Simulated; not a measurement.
`FBC[CH2][GaH2]` + SiH₄ → `BF` + `[SiH3]C[CH2][GaH2]` at 298.15 K and 1 bar (redistribution).

Computed with an electronic-structure code on PBE0-D4/def2-TZVP structures; ΔE is electronic, products minus reactants. CCSD(T)/CBS is the MP2 limit (def2-TZVPP, def2-QZVPP) plus CCSD(T) − MP2 in def2-TZVPP, frozen cores. This one scheme is used for every species. For Ga outer-core shells are correlated without core-valence functions, which leaves a few kJ/mol of doubt a bond. Scalar relativity is left out up to krypton. One conformer a species, not always the lowest.

```tsv
species	CCSD(T)/CBS energy (Eh)	H − E (kJ/mol)	S (J/(mol·K))
`FBC[CH2][GaH2]`	-2128.87830	240.3	363.7
SiH₄	-291.46306	92.1	204.8
`BF`	-125.82039	69.3	222.5
`[SiH3]C[CH2][GaH2]`	-2294.51635	265.8	348.6
```

H − E and S are ideal-gas, rigid-rotor, harmonic terms from PBE0-D4/def2-TZVP, for one conformer and one mirror image of each species. 1 Eh = 2625.50 kJ/mol, R = 8.31446 J/(mol·K).

Task: By hand: ΔE, ΔH, ΔS and ΔG.

Result: ΔE = (-125.82039) + (-2294.51635) − (-2128.87830) − (-291.46306) = 0.00462 Eh = 12.1 kJ/mol. Δ(H − E) = 69.3 + 265.8 − 240.3 − 92.1 = 2.7, so ΔH = 14.8 kJ/mol. ΔS = 222.5 + 348.6 − 363.7 − 204.8 = 2.6 J/(mol·K). ΔG = 14.8 − 298.15 × (2.6)/1000 = 14.0 kJ/mol.

Task: By hand: the equilibrium constant, and the temperature at which ΔG would vanish if ΔH and ΔS stayed fixed.

Result: log₁₀ K = −ΔG/(RT ln 10) = -2.5. ΔG = 0 at ΔH/ΔS = 5692 K, far beyond where these terms or the molecules hold.

The number of gas molecules stays the same, so ΔS is small and ΔH decides. A doubt of 5 kJ/mol in ΔE shifts log₁₀ K by 0.9 here. Other conformers and mirror images would add mixing entropy, several J/(mol·K) or more a flexible species. Modes under 60 cm⁻¹, often nearly free rotors, make the harmonic entropy too high. These are equilibria of isolated gas molecules and say nothing of rates. Largest T1 diagnostic: 0.013 (customary marks: 0.02 for closed shells, 0.045 for open ones).

Wall times of runs on species here (4 to 13 atoms): PBE0-D4/def2-TZVPP single point (4 runs), 0.3 to 4.8 s each on 2 to 4 threads; CCSD(T)/def2-QZVPP single point (2 runs), 4.8 to 12 s each on 2 threads; PBE0-D4/def2-TZVP relaxation (4 runs), 1.9 to 65 s each on 2 to 4 threads; MP2/def2-QZVPP single point (2 runs), 13 to 40 s each on 4 threads; CCSD(T)/def2-TZVPP single point (4 runs), 0.8 s to 4.9 min each on 2 to 4 threads; PBE0-D4/def2-TZVP vibrational analysis (4 runs), 2.1 s to 3.8 min each on 2 to 4 threads. They ran on AMD EPYC 9R45 or Arm Neoverse V1 (where recorded). Some hosts were shared, and the program was a development build.
